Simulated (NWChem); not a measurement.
C6H10AlN; SMILES of its parts [CH3][AlH2].c1ccncc1

```xyz
18

Al    -0.7119    -2.0298    -0.0077
H     -1.5681    -2.0858    -1.3725
H     -1.5894    -2.0884     1.3434
C      1.0600    -2.9193     0.0046
H      1.6740    -2.6974    -0.8861
H      0.9158    -4.0142     0.0080
H      1.6651    -2.6906     0.8996
C      0.2735     2.7098     0.0013
C     -1.0385     2.2391     0.0042
C     -1.2540     0.8676     0.0028
N     -0.2455    -0.0129    -0.0013
C      1.0151     0.4334    -0.0038
C      1.3188     1.7905    -0.0027
H      0.4779     3.7832     0.0023
H     -1.8891     2.9228     0.0075
H     -2.2622     0.4430     0.0053
H      1.7954    -0.3317    -0.0068
H      2.3612     2.1132    -0.0049
```
Atoms are numbered in this order, from 1.

All runs: NWChem. The geometry was optimised at PBE0/def2-SVP. No frequency run checked for a minimum. B3LYP is NWChem's, with the RPA form of VWN correlation. Atomic charges in e: unrestrained fits to the electrostatic potential beside Mulliken populations; buried atoms are poorly determined by the fit.

Q: Predict the results for B3LYP/def2-SVP. Quantities: ESP Al1; Mulliken Al1; ESP C4; Mulliken C4; ESP C8; Mulliken C8; ESP C9; Mulliken C9; ESP C10; Mulliken C10; relative RMS misfit of the potential (%).

A: 
```yaml
ESP Al1: 0.49
Mulliken Al1: 0.52
ESP C4: -0.22
Mulliken C4: -0.34
ESP C8: 0.05
Mulliken C8: 0.08
ESP C9: -0.16
Mulliken C9: -0.01
ESP C10: 0.10
Mulliken C10: 0.14
relative RMS misfit of the potential (%): 23
```
